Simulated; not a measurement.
Values are calculated unless marked as measured or tabulated.
Exchange energies: the exact (Fock) value of the Kohn-Sham orbitals and density-functional approximations, as 100 (|E| - |E exact|)/|E exact|, negative where the magnitude is too small. Species: Sc3+ [Ar]; Rn [Rn]; Os3+ [Xe] 4f14 5d5. Code: a radial shooting solver on a logarithmic mesh with Libxc functionals. Model: non-relativistic Kohn-Sham, PBE, spin-polarised, spherical densities, point nucleus. Every spin shell is full or empty, so the densities are truly spherical. Functionals are evaluated on that one density, not self-consistently.

functional           Sc3+        Rn      Os3+
exact (hartree)  -37.3084  -387.363  -316.204
LDA                 -7.36     -3.72     -3.84
PBEsol              -3.29     -1.79     -1.77
RPBE                -0.09     -0.27     -0.16
PW91                -0.14     0.00     +0.11
PW86                +0.33     -0.45     -0.30
OPTX                +0.18     +1.93     +1.91
WC                  -1.47     -0.64     -0.58
AM05                -6.51     -3.54     -3.63
B86b                +0.03     -0.05     +0.07
APBE                +0.49     +0.19     +0.32
TPSS                +0.13     -0.48     -0.35
SCAN                +0.29     +0.02     +0.11
MS2                 -0.03     -0.70     -0.61
Tao-Mo              -0.29     -0.87     -0.77
MVS                 -0.18     +0.04     +0.12

Time and hardware: 3 timed runs behind this needed 0.22 to 0.48 s of wall time each, on one thread (processor not recorded).
